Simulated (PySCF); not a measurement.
## Computed structure and properties of [At5]+

System: [At5]+ (triplet); start: released along the symmetry-breaking force (C2v). Method: PySCF 2.14.0, UKS B3LYP, At def2-SVP with ECP60; non-relativistic Hamiltonian with scalar-relativistic core potentials where named; density fitting; no spin-orbit coupling.

Input of the relaxation:

```python
mol = gto.M(atom='''
At     2.78586    -0.03110    -0.00000
At     0.83086     2.65926    -0.00000
At    -2.23015     1.63898    -0.00000
At    -2.25662    -1.63982     0.00000
At     0.87005    -2.62733     0.00000''',
    basis={'At': 'def2-SVP'},
    ecp={'At': 'def2-SVP'},
    charge=1, spin=2)
mf = dft.UKS(mol, xc='B3LYP')
mf.grids.atom_grid = (50, 194)
mf = mf.density_fit()  # fitting sets: At def2-universal-JKFIT
mf.conv_tol = 1e-08; mf.max_cycle = 55
mf.kernel(dm0)  # dm0: converged density of the start geometry
# quasi-Newton relaxation in Cartesian coordinates to a largest gradient under 0.00045 Eh/bohr
```

Run from Python with OMP_NUM_THREADS=4; the lines above give its settings. Where DIIS fails, smearing, a level shift and second-order steps follow.
It took 5.4 min on 4 threads of Intel(R) Xeon(R) Platinum 8375C CPU @ 2.90GHz (Ice Lake), with other jobs on the host, from the converged density of the start.

Course of the relaxation:

```
step  energy above end (eV)  largest force component within the symmetry (eV/Å)
   0                 1.0377                                               0.251
   1                 1.0254                                               0.196
   2                 0.9239                                               1.603
   3                 0.3826                                               0.715
   4                 0.3225                                               0.416
   5                 0.2476                                               0.392
   6                 0.1960                                               0.352
   7                 0.1506                                               0.244
  22                 0.0090                                               0.093
  23                 0.0047                                               0.127
  24                 0.0023                                               0.083
  25                 0.0002                                               0.022
  26                 0.0001                                               0.020
  27                 0.0000                                               0.017
```
(The steps between are left out.)

Relaxed geometry (Cs):

```xyz
5

At    3.9393   -2.0338    0.0000
At   -0.7381    4.3079    0.0000
At   -2.0145    1.6332    0.0000
At   -2.1641   -1.5937    0.0000
At    0.9774   -2.3136    0.0000
```

```json
{"contact": "At3–At2", "Å": "2.964"}
{"contact": "At5–At1", "Å": "2.975"}
{"contact": "At5–At4", "Å": "3.223"}
{"contact": "At4–At3", "Å": "3.230"}
{"contact": "At5–At3", "Å": "4.953"}
{"contact": "At4–At2", "Å": "6.072"}
{"contact": "At4–At1", "Å": "6.119"}
{"contact": "At5–At2", "Å": "6.840"}
```

On the finer grid (75, 302):

The HOMO is -10.32 eV, the LUMO is -9.52 eV and the dipole about the centre of mass is 1.99 D. The spin squared is 2.008, the set of Mulliken populations of At1 outside the core potential is s 3.99, p 10.75, d 10.03 and the D3(BJ) dispersion energy (not in the energies) is -0.537 eV.

```tsv
atom	Mulliken (e)	Löwdin (e)	spin (e)
At1	0.22	0.23	0.55
At2	0.21	0.22	0.51
At3	0.27	0.25	0.36
At4	0.02	0.05	0.24
At5	0.27	0.24	0.35
```

No frequency check is given for this geometry.

One start shape was tried, so this needn't be the lowest isomer.

Open shells may have lower solutions than the one found.
